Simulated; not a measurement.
Program: an electronic-structure code. Geometries: PBE0-D4/def2-TZVP. ΔE: electronic, gas phase. CBS: MP2 limit from def2 TZ/QZ plus the TZ coupled-cluster correction, frozen cores. This one scheme is used for every species. DFT in def2-TZVPP. Each species was taken in one conformer, which may not be the lowest.

Reaction (substitution at a C–O bond): `BOCO` + `C1N[SiH2]O1` → `OCN1CO[SiH2]1` + `BO`

| level | ΔE (kJ/mol) | difference from CCSD(T)/CBS |
| --- | --- | --- |
| r2SCAN-D4 | -15.4 | 2.1 |
| ωB97M-V | -15.9 | 1.6 |
| B2PLYP | -14.5 | 3.0 |
| HF/def2-TZVPP | -8.7 | 8.8 |
| MP2/def2-TZVPP | -21.1 | -3.6 |
| SCS-MP2/def2-TZVPP | -17.9 | -0.4 |
| CCSD/def2-TZVPP | -16.4 | 1.1 |
| CCSD(T)/def2-TZVPP | -17.2 | 0.3 |
| SCS-MP2/def2-QZVPP | -18.1 | -0.6 |
| CCSD/CBS(def2) | -16.7 | 0.8 |
| CCSD(T)/CBS | -17.5 | 0 |

Largest T1 diagnostic among the species: 0.014.

The D4 term adds −5.3 kJ/mol with B3LYP and −3.3 kJ/mol with PBE0; it sums over pairs of atoms, weighted by their polarisabilities, and B3LYP, whose exchange is more repulsive, gets the larger term. In def2-TZVPP, CCSD(T) changes the Hartree–Fock value by −8.5 kJ/mol (the triples alone add −0.8 kJ/mol) and MP2 changes it by −12.4 kJ/mol.

B3LYP here is the variant with VWN-RPA as its local correlation; programs differ in this.

CCSD(T)/CBS has its own doubt, a few kJ/mol and more with outer-core shells, so smaller differences from it don't rank the levels.

Wall-clock times of runs on species here (5 to 13 atoms): PBE0-D4/def2-TZVPP single point (4 runs), 0.65 to 3.1 s each on 2 threads, plus one NVIDIA H100 GPU for one of the runs; PBE0-D4/def2-TZVP vibrational analysis (3 runs), 13 s to 2 min each on 2 threads. They ran on various AMD EPYC, Arm Neoverse and Intel Xeon processors (where recorded). Some hosts and some GPUs were shared, and the program was a development build.
